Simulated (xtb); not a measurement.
The aim was a calculation of C2H6N, charge -1, singlet, at a GFN2-xTB geometry with xtb with GFN2-xTB.

xtb was given this input:
```
$ xtb mol.xyz --gfn 2 --chrg -1 --uhf 0 --json

# file mol.xyz
9

C     1.34206891   -0.30342750   -0.00661096
C     0.14876589    0.55092354   -0.00453656
N    -1.30721820   -0.07433856    0.00884616
H     1.32777328   -0.97632740    0.89192972
H     1.31633528   -0.98796197   -0.89606266
H     0,10851373    1.19267402   -0.89918986
H     0.11990906    1.20426517    0.88213160
H    -1.32833243   -0.69336521    0.82186557
H    -1.33868028   -0.70389088   -0.79571234
```

It wrote (shortened):

```
   ID    Z sym.   atoms
    1    6 C      1, 2
    2    7 N      3
    3    1 H      4-9

           -------------------------------------------------
          |                Calculation Setup                |
           -------------------------------------------------

           -------------------------------------------------
          |                 G F N 2 - x T B                 |
           -------------------------------------------------

          ...................................................
          :                      SETUP                      :
          :.................................................:
          :  # basis functions                  18          :
          :  # atomic orbitals                  18          :
          :  # shells                           12          :
          :  # electrons                        20          :
          :  max. iterations                   250          :
          :  Hamiltonian                  GFN2-xTB          :
          :  restarted?                      false          :
          :  GBSA solvation                  false          :
          :  PC potential                    false          :
          :  electronic temp.          300.0000000     K    :
          :  accuracy                    1.0000000          :
          :  -> integral cutoff          0.2500000E+02      :
          :  -> integral neglect         0.1000000E-07      :
          :  -> SCF convergence          0.1000000E-05 Eh   :
          :  -> wf. convergence          0.1000000E-03 e    :
          :  Broyden damping             0.4000000          :
          :  net charge                         -1          :
          :  unpaired electrons                  0          :
          ...................................................

 iter      E             dE          RMSdq      gap      omega  full diag
   1    -10.3808862 -0.103809E+02  0.381E+00    8.29       0.0  T
   2    -10.4353481 -0.544619E-01  0.201E+00    6.41       1.0  T
   3    -10.4370376 -0.168957E-02  0.107E+00    6.54       1.0  T
   4    -10.4372063 -0.168641E-03  0.286E-01    6.39       1.0  T
   5    -10.4373115 -0.105276E-03  0.882E-02    6.43       1.0  T
   6    -10.4373149 -0.339568E-05  0.356E-02    6.42       1.0  T
   7    -10.4373153 -0.341807E-06  0.464E-03    6.43       7.2  T
   8    -10.4373153 -0.407582E-08  0.748E-04    6.43      44.6  T
   9    -10.4373153 -0.141275E-08  0.179E-04    6.43     186.6  T

[...]
         :: total energy             -10.322890078833 Eh    ::
[...]
     3   7 N        2.607    -0.437    31.422     8.325
     4   1 H        0.919    -0.162     8.353     4.520
     5   1 H        0.919    -0.166     8.541     4.571
     6   1 H        0.921    -0.065     4.467     3.305
     7   1 H        0.923    -0.062     4.401     3.281
     8   1 H        0.859     0.079     1.999     2.215
     9   1 H        0.859     0.082     1.972     2.200

 Mol. C6AA /au·bohr⁶  :        837.677651
 Mol. C8AA /au·bohr⁸  :      16245.681003
 Mol. α(0) /au        :         44.748959

Wiberg/Mayer (AO) data.
largest (>0.10) Wiberg bond orders for each atom

 ---------------------------------------------------------------------------
     #   Z sym  total        # sym  WBO       # sym  WBO       # sym  WBO
 ---------------------------------------------------------------------------
     1   6 C    3.164 --     2 C    1.135     5 H    0.954     4 H    0.953
                             3 N    0.113
     2   6 C    3.923 --     1 C    1.135     7 H    0.975     6 H    0.973
                             3 N    0.834
     3   7 N    2.924 --     8 H    0.984     9 H    0.984     2 C    0.834
                             1 C    0.113
     4   1 H    0.974 --     1 C    0.953
     5   1 H    0.973 --     1 C    0.954
     6   1 H    0.996 --     2 C    0.973
     7   1 H    0.996 --     2 C    0.975
     8   1 H    0.994 --     3 N    0.984
     9   1 H    0.993 --     3 N    0.984
 ---------------------------------------------------------------------------

Topologies differ in total number of bonds
Writing topology from bond orders to xtbtopo.mol

molecular dipole:
                 x           y           z       tot (Debye)
 q only:       -0.954       0.402       0.009
   full:       -1.351      -0.142       0.024       3.453
molecular quadrupole (traceless):
                xx          xy          yy          xz          yz          zz
 q only:       -4.492       3.526       1.765       0.028      -0.010       2.727
  q+dip:       -9.331       3.449       4.332       0.225      -0.006       4.999
   full:       -9.460       3.603       4.202       0.154      -0.005       5.258

           -------------------------------------------------
          | TOTAL ENERGY              -10.322890078833 Eh   |
          | GRADIENT NORM               0.017179869357 Eh/α |
          | HOMO-LUMO GAP               6.426433524695 eV   |
           -------------------------------------------------

normal termination of xtb
```

Problem. What went wrong, and how is it mended?

Solution. A coordinate of atom 6 has a decimal comma. The run ends without an error, but with the wrong result: -10.32289 Eh against -10.32411 Eh for the correct input (0.77 kcal/mol). Signs: gap 6.43 eV in place of 6.45 eV; gradient norm 0.017 Eh/bohr in place of 0.000 Eh/bohr. Mend: use a decimal point.
```diff
-H     0,10851373    1.19267402   -0.89918986
+H      0.10851373     1.19267402    -0.89918986
```
